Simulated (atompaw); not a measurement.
# indium: PAW (atompaw) pseudisation with PBE, scalar-relativistic reference atom.

The input file (atompaw 4.2.0.5):

```
In 49
GGA-PBE scalarrelativistic loggrid 1500 logderivrange -3 5 201
5 5 4 0 0 0
5 0 1.75
5 1 1.25
0 0 0
c
c
c
c
v
c
c
c
v
c
c
2
2.95 2.30 2.00 2.70
y
0.75
n
y
2.8
n
y
0.25
y
2.55
n
custom rrkj gramschmidtortho gaussian
3 -0.5 troulliermartins
2.95
1.70
2.95
2.95
2.60
2.95
PWSCFOUT
UPFDX 0.0125d0 UPFXMIN -7.d0 UPFZMESH 49.d0
END
```

Command:

```bash
atompaw < In.input > In.log
```

Resulting log (summary file):

```
[... start of the log left out ...]
   Valence                  :     -320.86666642463030

 PAW parameters:
       lmax =            2
         rc =    2.9744952780188711
        irc =         1121
   rc_shape =    2.3121339436317396
    rc_vloc =    2.0121174738718630
    rc_core =    2.7034406379508469
   Vloc: Norm-conserving Troullier-Martins with l= 3;e=  -5.0000E-01
   Projector type: RRKJ pseudization + Gram-Schmidt ortho.
   Gaussian compensation charge shape with gausstol =   1.0000E-04

 Number of basis functions     6
 No.   n  nodes  l      Energy         Cp coeff         Occ
  1    5    4    0   -0.6228418E+00  0.1000000E+01  0.1750000E+01
  2  999    5    0    0.7500000E+00  0.3244028E+00  0.0000000E+00
  3    5    3    1   -0.1987168E+00  0.1000000E+01  0.1250000E+01
  4  999    4    1    0.2800000E+01  0.1045352E+00  0.0000000E+00
  5  999    2    2    0.2500000E+00  0.1000000E+01  0.0000000E+00
  6  999    3    2    0.2550000E+01  0.1213881E+00  0.0000000E+00

 Eigenvalues of overlap operator (in the basis of projectors):
    1       -1.61980800E-01
    2        4.37459009E-02
    3        4.96254961E+00
    4        5.62530668E+00
    5        7.14709468E+00
    6        3.71654912E+01

The overlap operator has at least one negative eigenvalue!
It might be not positive definite...
Program is stopping.
This probably means that your projectors are too similar
or that your PAW basis is incomplete.
Advice: try to change your input parameters (f.i. : reference energies).
```

The run stopped because the overlap operator built from these waves and projectors is not positive definite.

The run took about 3.1 s on one core of a shared server CPU.
